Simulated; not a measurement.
Relaxation of a periodic cell of 13 atoms, Nb₄FeS₈ (surface 2H-NbS2 monolayer, adsorbate Fe), to a largest force component of 0.03 eV/Å in at most 60 steps.

These are results of DFT PBE, scalar-relativistic, plane waves, PAW, not measurements. Settings: cutoff 420 eV, k mesh 3x3x1, gaussian smearing 0.15 eV, spin collinear.

```xyz
13
Lattice="6.7000 0.0000 0.0000 -3.3500 5.8024 0.0000 0.0000 0.0000 15.1500" Properties=species:S:1:pos:R:3
Nb 0.000 0.000 2.575
S 1.675 0.967 4.150
S 1.675 0.967 1.000
Nb -1.675 2.901 2.575
S 0.000 3.868 4.150
S 0.000 3.868 1.000
Nb 3.350 0.000 2.575
S 5.025 0.967 4.150
S 5.025 0.967 1.000
Nb 1.675 2.901 2.575
S 3.350 3.868 4.150
S 3.350 3.868 1.000
Fe 1.675 2.901 5.610
```

Question: Where does it end, and by what steps?

Answer: The forces met the threshold. No Hubbard correction was used and the magnetic state wasn't searched. Limits of this set-up: coarse k mesh, slab without dipole correction. After 4 steps the energy has fallen by 0.553 eV; Fe13 moved furthest, 0.41 Å.

```csv
step,energy less start (eV),largest force component (eV/Å),accepted
0,0.0000,2.103,yes
1,-0.3705,1.299,yes
2,-0.5322,0.372,yes
3,-0.5512,0.089,yes
4,-0.5526,0.015,yes
```

```xyz
13
Lattice="6.7000 0.0000 0.0000 -3.3500 5.8024 0.0000 0.0000 0.0000 15.1500" Properties=species:S:1:pos:R:3
Nb -0.034 0.020 2.603
S 1.675 0.925 4.195
S 1.675 0.949 1.056
Nb -1.675 2.861 2.603
S -0.036 3.889 4.195
S -0.016 3.877 1.056
Nb 3.384 0.020 2.603
S 5.025 0.967 4.188
S 5.025 0.967 1.018
Nb 1.675 2.901 2.538
S 3.386 3.889 4.195
S 3.366 3.877 1.056
Fe 1.675 2.901 5.205
```

Time of the run: 21 s on 4 threads of Intel(R) Xeon(R) 6975P-C (Granite Rapids), on a shared host, peak memory 1.3 GiB.
